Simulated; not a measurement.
Geometry (Å), basis def2-TZVPD:
```xyz
3

Ba    -0.01060     0.50276     0.12137
Cl     1.80172    -0.38564    -1.87681
Cl    -1.76680    -1.27052     1.47700
```

Output of a run of the program:

```
WARN dft: RAYON_NUM_THREADS=1 ignored (pool sized by the plan → 1); use --threads N
Functional definition: PBE-QIDH
integrals: 0.13 GiB planned
785 factors; integrals over basis functions are off by at most 8.4e-4 eV
mean field: 0.72 GiB planned
mean field evaluation 1: about -25724.5488 eV, gradient 4.8e0 eV
mean field evaluation 2: about -25724.7984 eV, gradient 5.2e0 eV
mean field evaluation 4: about -25725.3362 eV, gradient 1.1e0 eV
mean field evaluation 8: about -25725.3768 eV, gradient 1.1e-1 eV
mean field evaluation 16: about -25725.3836 eV, gradient 4.2e-3 eV
mean field evaluation 32: about -25724.7775 eV, gradient 3.0e0 eV
mean field -25725.38366472 eV, -945.3904123872 hartree, gradient 5.4e-6 eV, S^2 0.750184; 4 other end points of the search recorded, 0 dependent functions left out
14 core orbitals not correlated, not the lowest: weight in the atoms' cores, before any rotation towards them, 0.782 or more for the frozen orbitals, at most 0.209 for the correlated occupied ones
reference -25725.38368254 eV, -945.3904130421 hartree; 9, 8 occupied and 109, 110 virtual orbitals, 785 factors
second order -12.37881613 eV of doubles, -0.00000000 eV of singles
Total energy: -25729.50995459 eV, -945.5420507428 hartree
```

**Question.** Write an input that produces this run.

**Answer.** Several could match; the one computed here: 
Input:
```yaml
crystal:
  periodic: [false, false, false]
  atoms:
    - {symbol: Ba, position_ang: [-0.01060137, 0.50276458, 0.12137069]}
    - {symbol: Cl, position_ang: [1.80171731, -0.38564381, -1.87680956]}
    - {symbol: Cl, position_ang: [-1.76679514, -1.27052188, 1.47700023]}
basis:
  gaussian:
    orbitals: def2-TZVPD
hamiltonian:
  xc: {name: PBE-QIDH}
total_charge: -1
magnetization: {spin_polarized: true, initial_magnetization: 1}
correlation: {electrons: outside_noble_gas}
```
